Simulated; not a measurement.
Values are calculated unless marked as measured or tabulated.
Question: All-electron atom: the thorium ion Th2+ in [Xe] 4f14 5d10 5f1 6s1.75 6p6 6d1 6f0.25 (fractional occupations, a model configuration). Code: a radial shooting solver on a logarithmic mesh with Libxc functionals. Model: Dirac Kohn-Sham, LDA (Slater exchange, Perdew-Wang correlation), spin-unpolarised, spherical densities, finite nucleus; open shells are shared between the two j in proportion to 2j + 1; Fermi nuclear charge, rms radius 5.7848 fm.

Spin-orbit splittings of the eigenvalues, e(l+1/2) - e(l-1/2), with zeta = 2 splitting/(2l+1) and mean radii in bohr:

shell  occ.  splitting (eV)  zeta (eV)  <r> j=l-1/2  <r> j=l+1/2
2p        6            3429       2286      0.04747      0.05742
3p        6           785.2      523.5       0.1431       0.1610
3d       10               ?          ?       0.1390       0.1444
4p        6           202.6      135.1       0.3304       0.3667
4d       10           37.50      15.00       0.3645       0.3755
4f       14           9.560      2.731       0.3677       0.3732
5p        6           46.66      31.11       0.7286       0.8088
5d       10           6.826      2.730       0.9164       0.9455
5f        1          0.6260     0.1788        1.595        1.637
6p        6           7.757      5.171        1.728        1.949
6d        1          0.6434     0.2574        2.748        2.846
6f     0.25         0.03226   0.009217        6.688        6.747

Estimate the 3d splitting.

Answer: 161.3 eV (zeta = 64.52 eV).

The run behind this took 0.34 s of wall time on one thread (processor not recorded).
